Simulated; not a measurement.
`C[Si]1(Br)CO1` + CH₄ → `C[Si]1(C)CO1` + HBr at 700 K and 1 bar (formal exchange of groups at the Si–Br bond).

Program: an electronic-structure code. Geometries: PBE0-D4/def2-TZVP. ΔE: electronic, gas phase. CBS: MP2 limit from def2 TZ/QZ plus the TZ coupled-cluster correction, frozen cores. This one scheme is used for every species. For Br outer-core shells are correlated without core-valence functions, which leaves a few kJ/mol of doubt a bond. Scalar relativity is left out up to krypton.

```tsv
species	CCSD(T)/CBS energy (Eh)	H − E (kJ/mol)	S (J/(mol·K))
`C[Si]1(Br)CO1`	-3016.73548	256.4	460.5
CH₄	-40.46206	145.9	224.0
`C[Si]1(C)CO1`	-483.23879	360.5	476.1
HBr	-2573.91920	36.5	223.7
```

H − E and S are ideal-gas, rigid-rotor, harmonic terms from PBE0-D4/def2-TZVP, for one conformer and one mirror image of each species. 1 Eh = 2625.50 kJ/mol, R = 8.31446 J/(mol·K).

Problem. By hand: ΔE, ΔH, ΔS and ΔG.

Solution. ΔE = (-483.23879) + (-2573.91920) − (-3016.73548) − (-40.46206) = 0.03955 Eh = 103.8 kJ/mol. Δ(H − E) = 360.5 + 36.5 − 256.4 − 145.9 = -5.3, so ΔH = 98.5 kJ/mol. ΔS = 476.1 + 223.7 − 460.5 − 224.0 = 15.3 J/(mol·K). ΔG = 98.5 − 700 × (15.3)/1000 = 87.8 kJ/mol.

Problem. By hand: the equilibrium constant, and the temperature at which ΔG would vanish if ΔH and ΔS stayed fixed.

Solution. log₁₀ K = −ΔG/(RT ln 10) = -6.6. ΔG = 0 at ΔH/ΔS = 6438 K, far beyond where these terms or the molecules hold.

ΔH outweighs TΔS. A doubt of 5 kJ/mol in ΔE shifts log₁₀ K by 0.4 here. Other conformers and mirror images would add mixing entropy, several J/(mol·K) or more a flexible species. These are equilibria of isolated gas molecules and say nothing of rates. Largest T1 diagnostic: 0.012 (customary marks: 0.02 for closed shells, 0.045 for open ones).

Wall-clock times of runs on species here (2 to 13 atoms): PBE0-D4/def2-TZVP relaxation (4 runs), 0.85 to 59 s each; PBE0-D4/def2-TZVP vibrational analysis (4 runs), 1.7 s to 5.2 min each. They ran on 2 to 4 threads of various AMD EPYC and Arm Neoverse processors (where recorded). Some hosts were shared with other jobs. The program was a development build.
